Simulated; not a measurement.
Species: Mc. Configuration: [Rn] 5f14 6d10 7s1 7p3 7d1 (a chosen configuration; the ground configuration is not known).

All-electron calculation, scalar-relativistic Kohn-Sham, PBE, spin-polarised, spherical densities, finite nucleus; open shells are filled with parallel spins first (spin-orbit coupling, left out, can overturn this in heavy ions); Fermi nuclear charge, rms radius 6.1 fm (estimated from 0.836 A^(1/3) + 0.57 fm). Program: a radial shooting solver on a logarithmic mesh with Libxc functionals.

Energy parts (eV):
part                       energy
total                 -1372157.50
kinetic                1862060.35
electron-nucleus      -3697128.06
Hartree                 482459.54
exchange-correlation    -19549.33

Orbitals (lengths in bohr, moments of r in powers of bohr; r(max) is where P^2 peaks; r(90%) holds 90 % of the orbital's charge):
| orbital | occ. | eigenvalue (eV) | <1/r> | r(max) | r(90%) | <r> |
|---|---|---|---|---|---|---|
| 1s up | 1 | -206859.2 | 201.2 | 0.004877 | 0.0179 | 0.009300 |
| 1s down | 1 | -206859.1 | 201.2 | 0.004877 | 0.0179 | 0.009300 |
| 2s up | 1 | -42700.11 | 47.48 | 0.03246 | 0.0621 | 0.03910 |
| 2s down | 1 | -42700.08 | 47.48 | 0.03246 | 0.0621 | 0.03910 |
| 2p up | 3 | -31424.88 | 32.56 | 0.03070 | 0.0662 | 0.04012 |
| 2p down | 3 | -31424.84 | 32.56 | 0.03070 | 0.0662 | 0.04012 |
| 3s up | 1 | -11529.42 | 16.76 | 0.09458 | 0.152 | 0.1025 |
| 3s down | 1 | -11529.39 | 16.76 | 0.09459 | 0.152 | 0.1025 |
| 3p up | 3 | -8533.596 | 12.76 | 0.1042 | 0.170 | 0.1131 |
| 3p down | 3 | -8533.565 | 12.76 | 0.1042 | 0.170 | 0.1131 |
| 3d up | 5 | -6817.431 | 11.41 | 0.08664 | 0.162 | 0.1048 |
| 3d down | 5 | -6817.402 | 11.41 | 0.08664 | 0.162 | 0.1048 |
| 4s up | 1 | -3347.164 | 7.304 | 0.2100 | 0.313 | 0.2186 |
| 4s down | 1 | -3347.121 | 7.304 | 0.2100 | 0.313 | 0.2186 |
| 4p up | 3 | -2379.208 | 5.822 | 0.2376 | 0.357 | 0.2478 |
| 4p down | 3 | -2379.162 | 5.822 | 0.2376 | 0.357 | 0.2478 |
| 4d up | 5 | -1727.165 | 5.189 | 0.2407 | 0.377 | 0.2562 |
| 4d down | 5 | -1727.116 | 5.189 | 0.2407 | 0.377 | 0.2562 |
| 4f up | 7 | -1135.810 | 4.818 | 0.2023 | 0.368 | 0.2425 |
| 4f down | 7 | -1135.764 | 4.818 | 0.2023 | 0.368 | 0.2425 |
| 5s up | 1 | -899.8487 | 3.470 | 0.4171 | 0.603 | 0.4293 |
| 5s down | 1 | -899.7749 | 3.470 | 0.4171 | 0.603 | 0.4293 |
| 5p up | 3 | -575.5354 | 2.796 | 0.4818 | 0.707 | 0.5004 |
| 5p down | 3 | -575.4612 | 2.797 | 0.4818 | 0.707 | 0.5004 |
| 5d up | 5 | -335.5126 | 2.393 | 0.5290 | 0.808 | 0.5623 |
| 5d down | 5 | -335.4153 | 2.394 | 0.5289 | 0.808 | 0.5622 |
| 6s up | 1 | -182.1589 | 1.605 | 0.8168 | 1.21 | 0.8616 |
| 6s down | 1 | -181.9748 | 1.605 | 0.8169 | 1.21 | 0.8615 |
| 5f up | 7 | -117.6664 | 1.973 | 0.5767 | 0.980 | 0.6557 |
| 5f down | 7 | -117.5389 | 1.973 | 0.5766 | 0.980 | 0.6555 |
| 6p up | 3 | -91.6035 | 1.229 | 0.9941 | 1.53 | 1.077 |
| 6p down | 3 | -91.3482 | 1.231 | 0.9940 | 1.52 | 1.074 |
| 6d up | 5 | -27.4462 | 0.8834 | 1.253 | 2.16 | 1.464 |
| 6d down | 5 | -26.5626 | 0.8973 | 1.245 | 2.11 | 1.440 |
| 7s up | 1 | -23.9734 | 0.6356 | 1.801 | 2.89 | 2.020 |
| 7s down | 0 | -21.9436 | 0.6474 | 1.776 | 2.86 | 1.993 |
| 7p up | 3 | -8.4988 | 0.4264 | 2.516 | 4.28 | 2.929 |
| 7p down | 0 | -5.9684 | 0.4285 | 2.512 | 4.25 | 2.912 |
| 7d up | 1 | -0.7308 | 0.1694 | 5.489 | 12.2 | 7.582 |

The highest occupied level is 7d up at -0.731 eV. The configuration is held as typed, so some empty levels lie below it. The electron density at the nucleus is 5.384e+07 e/bohr^3 (large components only). Spin moment in Bohr magnetons: 5. Summed over all electrons, <r^2> = 151.6 bohr^2, which gives a Langevin (diamagnetic) susceptibility term of -120 x 10^-6 cm^3/mol. The spin density at the nucleus is 3451 e/bohr^3 (1s 5, 2s 7, 3s 3, 4s 0, 5s 3, 6s 1, 7s 3431).

Run time: the run behind this took 0.45 s of wall time on one thread (processor not recorded).
